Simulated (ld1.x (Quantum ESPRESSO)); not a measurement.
**tantalum PAW: all-electron and pseudo phase curves**

ld1.x (Quantum ESPRESSO) 7.5 input, shortened:

```
&input
   title='Ta', zed=73., rel=1, dft='PBE', iswitch=3,
   config='[Xe] 4f14 5d3 6s1.5 6p0.5'
 /
 &inputp
   pseudotype=3, lpaw=.true., tm=.true., lloc=-2, rcloc=1.75,
   nlcc=.true., new_core_ps=.true.,
   which_augfun='PSQ', rmatch_augfun_nc=.true.
 /
6
6S  1  0   1.50   0.00  2.40  2.95  0.0
6S  1  0   0.00   3.55  2.40  2.95  0.0
5P  2  1   6.00   0.00  2.00  2.50  0.0
6P  3  1   0.50   0.00  2.00  2.50  0.0
5D  3  2   3.00   0.00  1.95  2.20  0.0
5D  3  2   0.00   0.05  1.95  2.20  0.0
 &test
   configts(1)='5p6 5d3 6s1.5 6p0.5'
 /
```

The phase is arctan(r·u′/u) with u = r·R(r), unwrapped; energies in Ry, scanned from -5 to 5 Ry. A pole is an energy at which the radial function vanishes at the test radius. The pseudo phase is shifted by a multiple of π to meet the all-electron one at the reference energy, and phase errors are pseudo minus all-electron; the curves can meet again beyond the range given. Levels narrower than the energy grid can be missing from the lists of poles. Where the grid stepped over a known ghost or core level, its pole and its step of π were put in at the level’s energy.

| channel | radius (bohr) | reference energy (Ry) | poles, all-electron | poles, pseudo | unbroken range about the reference energy with phases within 0.05 rad | phase error 1 Ry above the reference energy (rad) |
| --- | --- | --- | --- | --- | --- | --- |
| s | 3.21 | -0.44 | 0.77 | -1.04, 0.77 | above -1.0 | -0.001 |
| p | 3.21 | -0.13 | -2.93, 1.93 | -2.93, 1.08 | below 0.2 | -0.133 |
| d | 3.21 | -0.31 | -0.01, 4.03 | -0.01, 4.08 | the whole range | -0.000 |

Note: ghost state, extra bound levels that the all-electron valence spectrum of the same l lacks: s at -14.2 eV (p not tested). A true bound ghost makes a file unfit for plane-wave use. Its overlap operator is not positive definite in a basis up to 400 Ry (lowest eigenvalue p -0.17), so the file is unfit for use: the generalised eigenproblem breaks down once the basis is large enough, and its test numbers describe a broken file.

Phases in the p channel:

```csv
E (Ry),all-electron,pseudo
-5.00,1.422,1.420
-4.74,1.417,1.415
-4.48,1.411,1.409
-4.22,1.405,1.402
-3.96,1.398,1.395
-3.70,1.389,1.385
-3.44,1.376,1.372
-3.18,1.348,1.343
-2.92,-1.624,-1.626
-2.66,-1.754,-1.759
-2.40,-1.778,-1.784
-2.14,-1.798,-1.804
-1.88,-1.819,-1.826
-1.62,-1.845,-1.852
-1.36,-1.877,-1.886
-1.10,-1.922,-1.931
-0.84,-1.987,-1.996
-0.58,-2.092,-2.099
-0.32,-2.286,-2.289
-0.06,-2.710,-2.711
0.20,-3.497,-3.544
0.46,-4.098,-4.191
0.72,-4.371,-4.487
0.98,-4.508,-4.658
1.24,-4.591,-4.802
1.50,-4.647,-4.990
1.76,-4.689,-5.416
2.02,-4.724,-6.569
2.28,-4.754,-7.276
2.54,-4.783,-7.503
2.80,-4.812,-7.608
3.06,-4.845,-7.670
3.32,-4.883,-7.711
3.58,-4.931,-7.741
3.84,-5.001,-7.764
4.10,-5.113,-7.783
4.36,-5.329,-7.798
4.62,-5.841,-7.812
4.88,-6.731,-7.823
```

Time and hardware: the run behind this took 2 s of wall time on one thread (processor not recorded).
